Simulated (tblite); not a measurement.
Calculated harmonic vibrations of the isolated species, GFN2-xTB (tblite), most abundant isotopes, no scaling. The method is semi-empirical: single wavenumbers can be off by several per cent or more. Modes of hydrogen on silicon can be 10 to 20 % off. One conformer each. Thermal functions are those of the rigid rotor and harmonic oscillator, without mixing of conformers.

Question: Order these by their heat capacity Cp at 200 K, highest first (J/(mol K)).
A. `[SiH3]S[C@H]1CC=CCCC1`
B. `[SiH3]S[C@@H]1C[C@H]2CCC[C@H]21`
C. `[SiH3]S[C@@H]1CC12CCCC2`
D. `O=CCCB(F)F`
E. `[SiH3]S[C@@H]1CC[C@H]2C[C@@H]1C2`
F. `CO[C@@]1(F)CCCCOC1`

Answer: A (128.2), C (125.8), F (121.4), B (119.1), E (116.8), D (84.1).

```csv
SMILES,atoms,mass (u),symmetry number,modes under 300 cm⁻¹,ZPE (kJ/mol),S translation (J/(mol K)),S rotation,S vibration,S,Cp
[SiH3]S[C@H]1CC=CCCC1,23,158.06,1,8,494.5,163.7,121.5,81.0,366.2,128.2
[SiH3]S[C@@H]1CC12CCCC2,23,158.06,1,7,494.2,163.7,121.3,92.2,377.2,125.8
CO[C@@]1(F)CCCCOC1,23,148.09,1,6,509.3,162.9,118.1,68.0,349.0,121.4
[SiH3]S[C@@H]1C[C@H]2CCC[C@H]21,23,158.06,1,7,498.0,163.7,121.0,81.4,366.1,119.1
[SiH3]S[C@@H]1CC[C@H]2C[C@@H]1C2,23,158.06,1,6,499.4,163.7,120.5,75.3,359.6,116.8
O=CCCB(F)F,12,106.04,1,4,216.6,158.7,108.8,41.1,308.6,84.1
```

Entropies and Cp are for 200 K and 1 bar.

Timing: 6 timed runs behind this (GFN2-xTB harmonic vibrations; inputs of 12 to 23 atoms) took 0.26 to 2.1 s of wall time each (median 0.97 s), on one thread of various Arm Neoverse processors. The hosts were shared, so the times are rough.
